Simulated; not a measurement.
The gradient vanishes at this geometry of CH2O, the hydroxymethylene isomer H–C–O–H (point group C1).

```xyz
4

C      0.5374     0.2940    -0.2659
O     -0.6770     0.2647     0.2786
H      1.4098    -0.2034     0.1633
H     -1.2702    -0.3553    -0.1760
```
Charge 0, spin multiplicity 3.

Problem. A frequency calculation with B3LYP (VWN5)/def2-TZVP, unrestricted as run follows. What does it show?

Solution. Minimum. Harmonic wavenumbers (cm⁻¹): 452, 1074, 1149, 1297, 3055, 3634. At this level the state lies 98.0 kJ/mol above singlet trans-hydroxymethylene, the minimum reached from the same start at multiplicity 1 (electronic energies, without zero-point energy). At this point <S²> = 2.00.
